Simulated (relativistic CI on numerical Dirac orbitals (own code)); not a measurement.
## Energy levels of Hs⁴¹⁺

Calculated at this level of theory: Dirac-Coulomb-Breit CI, orbitals from a KLI potential per configuration, a model potential for QED, unscaled Slater integrals (own radial code, finite nucleus).

CI space (outside the closed core [Kr] 4d10): 4f14.5s2.5p5, 4f14.5s.5p6, 4f14.5s2.5p4.5d, 4f14.5s2.5p4.5f, 4f14.5s.5p5.5d, 4f14.5s2.5p4.5g, 4f14.5s.5p5.5f, 4f14.5s2.5p3.5d.5f, 4f14.5s.5p5.5g, 4f14.5s2.5p4.6s, 4f13.5s2.5p6, 4f14.5p6.5d, 4f14.5s.5p4.5d2. Double excitations out of closed p, d and f shells are left out; levels of such configurations are missing from the list, as are those of other unlisted configurations, and high levels can miss mixing partners.

The lowest level is 4f14.5s2.5p5 2P°_3/2, with 100 % of that term; Hund's rules for 4f14.5s2.5p5 give 2P° with J = 3/2, in agreement.

| No. | Configuration | Term | J | E (Ry) | % | Next component (%) | jj configuration (%) |
| --- | --- | --- | --- | --- | --- | --- | --- |
| 1 | 4f14.5s2.5p5 | 2P° | 3/2 | 0.0000 | 100 |  | 5p3/2^3 (100) |
| 2 | 4f14.5s2.5p4.5d | 4D | 3/2 | 10.9279 | 34 | 33 2D | 5p3/2^2 5d3/2 (99) |
| 3 | 4f14.5s2.5p4.5d | 4D | 5/2 | 11.1286 | 37 | 24 2F | 5p3/2^2 5d3/2 (97) |
| 4 | 4f14.5s2.5p4.5d | 4P | 1/2 | 11.1499 | 50 | 28 2P | 5p3/2^2 5d3/2 (98) |
| 5 | 4f14.5s2.5p4.5d | 2F | 7/2 | 11.2393 | 36 | 29 2G | 5p3/2^2 5d3/2 (99) |
| 6 | 4f14.5s2.5p4.5d | 2D | 3/2 | 11.8044 | 66 | 18 4F | 5p3/2^2 5d3/2 (98) |
| 7 | 4f14.5s2.5p4.5d | 2F | 7/2 | 13.5027 | 49 | 41 4D | 5p3/2^2 5d5/2 (99) |
| 8 | 4f14.5s2.5p4.5d | 4F | 9/2 | 13.5722 | 68 | 32 2G | 5p3/2^2 5d5/2 (100) |
| 9 | 4f14.5s2.5p4.5d | 2P | 1/2 | 13.8406 | 58 | 22 2S | 5p3/2^2 5d5/2 (97) |
| 10 | 4f14.5s2.5p4.5d | 2D | 5/2 | 14.3860 | 55 | 22 4P | 5p3/2^2 5d5/2 (100) |
| 11 | 4f14.5s2.5p4.5d | 2P | 3/2 | 14.7844 | 42 | 33 2D | 5p3/2^2 5d5/2 (98) |
| 12 | 4f14.5s2.5p5 | 2P° | 1/2 | 14.9459 | 100 |  | 5p1/2 5p3/2^4 (100) |
| 13 | 4f14.5s2.5p4.5d | 2D | 5/2 | 15.0464 | 60 | 16 4D | 5p3/2^2 5d5/2 (96) |
| 14 | 4f14.5s.5p6 | 2S | 1/2 | 22.8216 | 90 | 4 4f14.5s2.5p4.5d 4P | 5s (90) |
| 15 | 4f14.5s2.5p4.5d | 4D | 1/2 | 25.5786 | 81 | 15 2P | 5p1/2 5p3/2^3 5d3/2 (98) |
| 16 | 4f14.5s2.5p4.5d | 4F | 3/2 | 25.8849 | 34 | 32 4D | 5p1/2 5p3/2^3 5d3/2 (97) |
| 17 | 4f14.5s2.5p4.5d | 4F | 5/2 | 26.0931 | 49 | 37 2F | 5p1/2 5p3/2^3 5d3/2 (99) |
| 18 | 4f14.5s2.5p4.5d | 2G | 7/2 | 26.1676 | 59 | 25 2F | 5p1/2 5p3/2^3 5d3/2 (99) |
| 19 | 4f14.5s2.5p4.5d | 2D | 5/2 | 27.1015 | 46 | 28 2F | 5p1/2 5p3/2^3 5d3/2 (98) |
| 20 | 4f14.5s2.5p4.5d | 2S | 1/2 | 27.1255 | 33 | 30 2P | 5p1/2 5p3/2^3 5d3/2 (92) |
| 21 | 4f14.5s2.5p4.5d | 2P | 3/2 | 27.1395 | 41 | 27 2D | 5p1/2 5p3/2^3 5d3/2 (97) |
| 22 | 4f14.5s2.5p4.5f | 2F° | 5/2 | 28.1129 | 41 | 39 4F° | 5p3/2^2 5f5/2 (98) |
| 23 | 4f14.5s2.5p4.5f | 2D° | 3/2 | 28.2148 | 40 | 35 4D° | 5p3/2^2 5f5/2 (96) |
| 24 | 4f14.5s2.5p4.5d | 4D | 7/2 | 28.2854 | 46 | 38 4F | 5p1/2 5p3/2^3 5d5/2 (99) |
| 25 | 4f14.5s2.5p4.5f | 4F° | 7/2 | 28.3165 | 42 | 22 2G° | 5p3/2^2 5f5/2 (87) |
| 26 | 4f14.5s2.5p4.5f | 4D° | 1/2 | 28.4070 | 66 | 32 2P° | 5p3/2^2 5f5/2 (98) |
| 27 | 4f14.5s2.5p4.5f | 2G° | 9/2 | 28.4736 | 34 | 31 4G° | 5p3/2^2 5f5/2 (98) |
| 28 | 4f14.5s2.5p4.5d | 2P | 3/2 | 28.5094 | 50 | 20 4P | 5p1/2 5p3/2^3 5d5/2 (99) |
| 29 | 4f14.5s2.5p4.5d | 2F | 5/2 | 28.6260 | 46 | 19 4P | 5p1/2 5p3/2^3 5d5/2 (99) |
| 30 | 4f14.5s2.5p4.5d | 2G | 9/2 | 28.6484 | 67 | 32 4F | 5p1/2 5p3/2^3 5d5/2 (99) |
| 31 | 4f14.5s2.5p4.5d | 2D | 5/2 | 28.8087 | 51 | 31 4P | 5p1/2 5p3/2^3 5d5/2 (99) |
| 32 | 4f14.5s2.5p4.5f | 2G° | 9/2 | 28.9263 | 51 | 38 4F° | 5p3/2^2 5f7/2 (97) |
| 33 | 4f14.5s2.5p4.5f | 2F° | 5/2 | 28.9720 | 57 | 19 4D° | 5p3/2^2 5f5/2 (82) |
| 34 | 4f14.5s2.5p4.5f | 4G° | 11/2 | 29.0110 | 67 | 33 2H° | 5p3/2^2 5f7/2 (100) |
| 35 | 4f14.5s2.5p4.5d | 2F | 7/2 | 29.0426 | 74 | 14 4F | 5p1/2 5p3/2^3 5d5/2 (99) |
| 36 | 4f14.5s2.5p4.5f | 2D° | 3/2 | 29.2490 | 45 | 31 2P° | 5p3/2^2 5f7/2 (97) |
| 37 | 4f14.5s2.5p4.5f | 2F° | 7/2 | 29.5378 | 57 | 23 2G° | 5p3/2^2 5f7/2 (88) |
| 38 | 4f14.5s2.5p4.5f | 2D° | 5/2 | 29.6695 | 46 | 34 2F° | 5p3/2^2 5f7/2 (82) |
| 39 | 4f14.5s2.5p4.5f | 2F° | 7/2 | 29.7975 | 64 | 14 4D° | 5p3/2^2 5f7/2 (98) |
| 40 | 4f14.5s2.5p4.5d | 2D | 3/2 | 30.1072 | 65 | 15 2P | 5p1/2 5p3/2^3 5d5/2 (95) |
| 41 | 4f14.5s2.5p4.5d | 2P | 1/2 | 30.3778 | 66 | 30 2S | 5p1/2 5p3/2^3 5d5/2 (94) |
| 42 | 4f14.5s.5p5.5d | 4P° | 1/2 | 33.7170 | 90 | 8 4D° | 5s 5p3/2^3 5d3/2 (99) |
| 43 | 4f14.5s.5p5.5d | 4P° | 3/2 | 34.0660 | 56 | 35 4D° | 5s 5p3/2^3 5d3/2 (96) |
| 44 | 4f14.5s.5p5.5d | 4D° | 5/2 | 34.3221 | 43 | 25 4F° | 5s 5p3/2^3 5d3/2 (97) |
| 45 | 4f14.5s.5p5.5d | 4F° | 7/2 | 34.3638 | 47 | 42 2F° | 5s 5p3/2^3 5d3/2 (97) |

Energies count from the lowest computed level; ° marks odd parity. Filled j subshells are mostly left out of the jj labels.

The mean weight of the leading LS term, summed over parents, in these 45 levels is 56 %, and that of the leading jj configuration (from the same eigenvectors) 97 %, so jj coupling describes them better and the LS labels are nominal.

At this charge energies of transitions that change n are usually good to better than 1 %, and those within a shell (Δn = 0) to a few per cent.

LS names give the leading component of a level, which can be under half, so a name can repeat, a term be missing and a line seem to break the LS rules.

The calculation behind this needed 1.2 s of wall time on one thread of Arm Neoverse V1. The host was shared, so the time is rough.
